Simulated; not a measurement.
Isolated molecules relaxed with PBE0-D4/def2-TZVP; ΔE leaves out vibrations. CCSD(T)/CBS is the MP2 limit (def2-TZVPP, def2-QZVPP) plus CCSD(T) − MP2 in def2-TZVPP, frozen cores. DFT in def2-TZVPP. B3LYP here is the variant with VWN-RPA as its local correlation; programs differ in this. HSE06 is defined as in plane-wave codes. For Ga outer-core shells are correlated without core-valence functions, which leaves a few kJ/mol of doubt a bond. Scalar relativity is left out up to krypton. One conformer a species, not always the lowest.

Reaction (cleavage of the Si–B bond): `[OH][GaH][BH][SiH3]` + `CCN` → `CCN[SiH3]` + `[BH2][GaH][OH]`

| level | ΔE (kJ/mol) | difference from CCSD(T)/CBS |
| --- | --- | --- |
| LDA (SPW92) | -35.0 | 13.8 |
| revPBE-D4 | -35.6 | 13.2 |
| r2SCAN-D4 | -43.2 | 5.6 |
| B97M-V | -40.3 | 8.5 |
| PBE0-D4 | -38.1 | 10.7 |
| B3LYP-D4 | -49.3 | -0.5 |
| r2SCANh-D4 | -44.5 | 4.3 |
| r2SCAN0-D4 | -46.3 | 2.5 |
| HSE06-D4 | -37.8 | 11.0 |
| BHLYP-D4 | -54.9 | -6.1 |
| CAM-B3LYP-D4 | -54.0 | -5.2 |
| ωB97X-V | -48.9 | -0.1 |
| ωB97M-V | -52.4 | -3.6 |
| B2PLYP | -52.3 | -3.5 |
| PBE-QIDH | -47.5 | 1.3 |
| PBE | -31.5 | 17.3 |
| revPBE | -29.9 | 18.9 |
| BLYP | -43.6 | 5.2 |
| r2SCAN | -42.8 | 6.0 |
| PBE0 | -37.3 | 11.5 |
| r2SCANh | -44.1 | 4.7 |
| r2SCAN0 | -45.9 | 2.9 |
| HSE06 | -37.2 | 11.6 |
| BHLYP | -55.6 | -6.8 |
| LC-ωPBE | -44.8 | 4.0 |
| RPA@PBE/def2-TZVPP | -49.5 | -0.7 |
| HF/def2-SVP | -55.3 | -6.5 |
| MP2/def2-SVP | -49.0 | -0.2 |
| CCSD(T)/def2-SVP | -41.1 | 7.7 |
| HF/def2-TZVPP | -63.0 | -14.2 |
| MP2/def2-TZVPP | -57.2 | -8.4 |
| SCS-MP2/def2-TZVPP | -58.8 | -10.0 |
| CCSD/def2-TZVPP | -49.8 | -1.0 |
| CCSD(T)/def2-TZVPP | -48.1 | 0.7 |
| HF/def2-QZVPP | -64.6 | -15.8 |
| MP2/def2-QZVPP | -58.2 | -9.4 |
| SCS-MP2/def2-QZVPP | -59.7 | -10.9 |
| HF/CBS(def2) | -64.8 | -16.0 |
| MP2/CBS(def2) | -57.9 | -9.1 |
| CCSD/CBS(def2) | -50.4 | -1.6 |
| CCSD(T)/CBS | -48.8 | 0 |

Largest T1 diagnostic among the species: 0.015.

In def2-TZVPP, CCSD(T) changes the Hartree–Fock value by +14.9 kJ/mol (the triples alone add +1.7 kJ/mol) and MP2 changes it by +5.8 kJ/mol. From r2SCAN to r2SCAN0 (25 % exact exchange), in def2-TZVPP and without D4, ΔE moves by −3.1 kJ/mol. At CCSD(T), def2-SVP lies +7.7 kJ/mol from the extrapolated value and def2-TZVPP +0.7 kJ/mol.

CCSD(T)/CBS has its own doubt, a few kJ/mol and more with outer-core shells, so smaller differences from it don't rank the levels.

Wall-clock times of runs on species here (7 to 13 atoms): PBE-D4/def2-TZVPP single point (4 runs), 1.2 to 9.5 s each; LC-wPBE/def2-TZVPP single point (3 runs), 2.1 to 9.6 s each; CCSD(T)/def2-SVP single point (4 runs), 1.2 to 14 s each; r2SCAN0-D4/def2-TZVPP single point (4 runs), 1.7 to 10 s each; MP2/def2-QZVPP single point (4 runs), 8.5 to 50 s each; PBE0-D4/def2-TZVP vibrational analysis (4 runs), 47 s to 5 min each. They ran on 2 to 4 threads of AMD EPYC or Arm Neoverse V2 (where recorded). Some hosts were shared, and the program was a development build.
